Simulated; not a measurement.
Results at the PBE0-D4/def2-TZVP geometry: HOMO–LUMO gap (ωB97M-V/def2-TZVPP) 8.24 eV; LUMO energy (ωB97M-V/def2-TZVPP) -0.44 eV; LUMO energy (PBE/def2-TZVPP) -2.70 eV.

Each molecule was computed in one conformer, which needn't be the lowest.

Q: Which molecule gave them?
A. `C[SiH2]C(=O)[SiH3]`
B. `CCNCO`
C. `N=[C](O)[GaH2]`
D. `S/C=[CH]\[InH2]`

A: D. The others give `N=[C](O)[GaH2]`: 9.26, -0.44, -3.00; `C[SiH2]C(=O)[SiH3]`: 9.06, 0.48, -2.92; `CCNCO`: 11.64, 2.54, 0.32.

Wall times of runs on species here: PBE0-D4/def2-TZVP vibrational analysis (4 runs), 79 s to 2.9 min each. They ran on 2 to 4 threads of various Arm Neoverse and Intel Xeon processors. Shared hosts; development build.
